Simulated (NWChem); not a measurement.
```tsv
	SMILES	formula	geometry optimised at
A	FC(F)=C(F)[SiH3]	C2H3F3Si	B3LYP/6-31G* (spherical d)
B	F[SiH2]C=C(F)F	C2H3F3Si	B3LYP/6-31G* (spherical d)
C	C=C/C=C/F	C4H5F	B3LYP/6-31G* (spherical d)
D	C#C[C@H](C)F	C4H5F	B3LYP/6-31G* (spherical d)
```

Problem. Rank by solvation free energy in water, lowest first, as NWChem gives it at B3LYP/6-31G* with SMD on gas-phase geometries. Flexible species stand in one conformer each, which need not be the lowest.

Solution. D (-0.7 kcal/mol), C (0.8 kcal/mol), B (2.9 kcal/mol), A (4.2 kcal/mol)
